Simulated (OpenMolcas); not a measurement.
## Pd2+: moving the ligands

Pd2+ with 4 ligands (cyanide (C-bound)) in square-planar coordination (D4h) at 2.02 Å. A charge of +0.5 e stands 2.8 Å behind each ligand. Ligand basis ANO-RCC-VDZP.
```
Pd    0.0000    0.0000    0.0000
C     2.0200    0.0000    0.0000
N     3.1800    0.0000    0.0000
C     0.0000    2.0200    0.0000
N     0.0000    3.1800    0.0000
C    -2.0200    0.0000    0.0000
N    -3.1800    0.0000    0.0000
C     0.0000   -2.0200    0.0000
N     0.0000   -3.1800    0.0000
```

```yaml
Program: OpenMolcas 26.06
Method: "SS-CASPT2, IPEA 0.25 Eh, imaginary shift 0.1 Eh (closed shells correlated: 4s 4p and the ligand valence shells)"
Basis: ANO-RCC-VTZP [7s6p4d2f1g]
Scalar_Hamiltonian: DKH2, point nucleus
Active_space: 8 electrons in 5 orbitals (4d)
State_averaging: 2S+1 = 3 even, 10 roots; 2S+1 = 1 even, 15 roots
Spin-orbit_coupling: RASSI with atomic mean-field integrals over the reference wave functions
```

Runs around this geometry, states (labels of D4, the rotations of D4h). Energies in cm-1 above the lowest state or level, χT in cm3 K/mol.

| R (Å) | Ground state | First state of that spin | First gap with spin-orbit (degeneracies) | χT at 300 K | First state of another spin |
| --- | --- | --- | --- | --- | --- |
| 1.89 | 2S+1 = 1 | 55700 | 50890 (1, 1) | 0.002 | 2S+1 = 3: 51430 |
| 2.02 | 2S+1 = 1 | 41190 | 35570 (1, 1) | 0.005 | 2S+1 = 3: 36160 |
| 2.12 | 2S+1 = 1 | 32450 | 26310 (1, 1) | 0.007 | 2S+1 = 3: 26910 |

Over all roots computed the reference weight is 0.59 to 0.62 in R = 1.89, 0.61 to 0.63 in R = 2.02, 0.61 to 0.63 in R = 2.12; a low but even weight reflects the number of correlated electrons. Ligand-to-metal charge-transfer states are missing. With cyanide B can be far above the real value. With no ligand orbital active B as a rule stays too high, so bands that hang on it stand too high and its fall with covalency is understated. No π* orbital is active, which lowers the field, and the bond length is a model value, so 10Dq can be off either way by tens of per cent, and charge-transfer states below the high d-d states are missing. The least metal-like active orbital is 67 % on the metal (Löwdin) and no ligand orbital is active, so the numbers are rough (holds for R = 1.89). The least metal-like active orbital is 72 % on the metal (Löwdin) and no ligand orbital is active, so the numbers are rough (holds for R = 2.02). The least metal-like active orbital is 75 % on the metal (Löwdin) and no ligand orbital is active, so the numbers are rough (holds for R = 2.12). No measured value stands beside these numbers; the geometry was imposed, not optimised, and the real ion may take another.

A state without a sure symmetry label is named by its multiplicity alone.

Timing: 3 timed runs behind this (inputs of 9 atoms) needed 2.1 to 2.5 min of wall time each, on one thread of Arm Neoverse V1 or Arm Neoverse V2. Launch command: `OMP_NUM_THREADS=1 MOLCAS_MEM=2457 MOLCAS_PROJECT=a pymolcas a.inp > a.log`. The hosts were shared with other jobs.
